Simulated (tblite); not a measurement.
C₃H₇OSSi (doublet state).
Bonds: O1–Si2, Si2–C3, C3–C4, C4–S5, S5–C6, C3–C6. Hydrogens: H7, H8 on Si2; H9 on C3; H10, H11 on C4; H12, H13 on C6.

Computed with GFN2-xTB (tblite), gas phase: L-BFGS steps from a force-field or distance-geometry start until the largest atomic force falls under 0.01 eV/Å.

Step 22: E = -517.0639 eV
```
atom  x, y, z in Å  |  force x, y, z in eV/Å
O1      1.1968    1.5889   -1.2762    0.060  -0.012   0.080
Si2     1.6364    0.6307   -0.1748   -0.108   0.011  -0.019
C3     -0.1041   -0.1282    0.5606   -0.001  -0.043   0.046
C4     -1.2348    0.7451    0.1001   -0.004   0.001   0.003
S5     -1.5498   -0.3101   -1.3475    0.021  -0.011   0.036
C6     -0.4870   -1.3211   -0.2674   -0.049   0.017  -0.067
H7      2.0985    1.0662    1.1557   -0.010   0.109  -0.063
H8      2.3734   -0.5824   -0.5153    0.039  -0.112   0.010
H9     -0.0051   -0.2714    1.6290    0.044  -0.066   0.085
H10    -2.0974    0.7052    0.7693   -0.008   0.044   0.006
H11    -1.0034    1.7758   -0.1475   -0.020   0.005  -0.074
H12    -1.1179   -2.0229    0.2866    0.058  -0.017  -0.018
H13     0.2899   -1.8753   -0.7902   -0.023   0.075  -0.023
```

Step 23: E = -517.0663 eV
```
atom  x, y, z in Å  |  force x, y, z in eV/Å
O1      1.2053    1.5857   -1.2768    0.026   0.059  -0.011
Si2     1.6420    0.6321   -0.1731   -0.127  -0.077  -0.001
C3     -0.1034   -0.1302    0.5574   -0.014  -0.037   0.044
C4     -1.2352    0.7458    0.1001    0.019  -0.005   0.044
S5     -1.5644   -0.3137   -1.3389    0.006  -0.008  -0.021
C6     -0.4903   -1.3223   -0.2710   -0.037   0.024  -0.035
H7      2.0861    1.0724    1.1562    0.029   0.134   0.015
H8      2.3845   -0.5797   -0.5045    0.038  -0.121   0.008
H9     -0.0017   -0.2761    1.6263    0.035  -0.057   0.048
H10    -2.0927    0.7113    0.7763   -0.001   0.053   0.006
H11    -1.0030    1.7752   -0.1551   -0.017  -0.014  -0.063
H12    -1.1142   -2.0261    0.2879    0.058  -0.028  -0.015
H13     0.2824   -1.8740   -0.8024   -0.015   0.077  -0.020
```

Q: Estimate the geometry and energy of step 24. (The exact step hangs on the optimiser's Hessian estimate; all steps are aligned on step 23, rigid shifts and turns removed.)

A: E = -517.0695 eV, largest force 0.210 eV/Å
```
atom  x, y, z in Å  |  force x, y, z in eV/Å
O1      1.2194    1.5822   -1.2791   -0.016   0.121  -0.102
Si2     1.6475    0.6329   -0.1710   -0.106  -0.179   0.028
C3     -0.1028   -0.1339    0.5535   -0.031  -0.019   0.034
C4     -1.2353    0.7467    0.1009    0.037  -0.011   0.078
S5     -1.5862   -0.3192   -1.3268   -0.014   0.012  -0.072
C6     -0.4962   -1.3240   -0.2767   -0.006   0.024   0.021
H7      2.0695    1.0847    1.1578    0.058   0.146   0.075
H8      2.4017   -0.5775   -0.4887    0.008  -0.098   0.018
H9      0.0025   -0.2838    1.6230    0.021  -0.046  -0.007
H10    -2.0859    0.7213    0.7866    0.009   0.061   0.005
H11    -1.0022    1.7738   -0.1662   -0.010  -0.044  -0.044
H12    -1.1075   -2.0322    0.2896    0.051  -0.042  -0.013
H13     0.2711   -1.8705   -0.8206   -0.001   0.075  -0.019
```

The energy changes by -0.0032 eV. The first-order estimate −F·Δx gives -0.0042 eV and the mean of the old and new forces, exact on a quadratic surface, -0.0032 eV. The step makes an angle of 76° with the force vector and moves no atom by more than 0.026 Å.

What follows is the cost of the whole relaxation. Time: 0.55 s of wall time. Hardware: one thread of an Arm Neoverse V2, shared host with 96 logical CPUs at a one-minute load of 60.
